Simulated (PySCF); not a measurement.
# UHF on At⁺ (astatine, charge +1)

Configuration: [Xe] 4f14 5d10 6s1 6p4 7s1, high-spin 5P determinant (an excited configuration). All numbers are calculated (PySCF 2.14, scalar relativity through the core potential, in aug-cc-pVTZ-PP with ECP60MDF).

```
Total energy                                                  : -260.240857 hartree
One-electron energy                                           : -441.2072 hartree
Hartree (Coulomb) energy                                      : 198.9079 hartree
Exchange energy                                               : -17.9415 hartree
⟨S²⟩                                                          : 6.0104
⟨L²⟩                                                          : 2.212
Sum of ⟨r⟩                                                    : 34.62 bohr
Sum of ⟨r²⟩                                                   : 76.07 bohr²
Traceless quadrupole moment −½Σ⟨3z² − r²⟩ along its main axis : 0.589 e·bohr²
```

| shell | electrons | mean orbital energy (hartree) | spread (hartree) | rms radius, mean of both spins (bohr) |
| --- | --- | --- | --- | --- |
| 5s α | 1 | -8.37127 | 0 | 0.852 |
| 5s β | 1 | -8.32714 | 0 | 0.852 |
| 5p α | 3 | -5.65633 | 0.02334 | 0.959 |
| 5p β | 3 | -5.62751 | 0.00672 | 0.959 |
| 5d α | 5 | -2.37525 | 0.02736 | 1.19 |
| 5d β | 5 | -2.33790 | 0.01427 | 1.19 |
| 6s α | 1 | -1.52563 | 0 | 2.03 |
| 6p α | 3 | -0.87205 | 0.05160 | 2.53 |
| 6p β | 1 | -0.69027 | 0 | 2.53 |
| 7s α | 1 | -0.32677 | 0 | 5.02 |

Energies and moments cover only the electrons outside the core potential. Spin-orbit coupling is strong in this species (close to jj coupling), so the high-spin LS determinant is a model state, not a physical level. The outer electron is Rydberg-like, and this basis confines it to a smaller radius and binds it less than a complete one would.
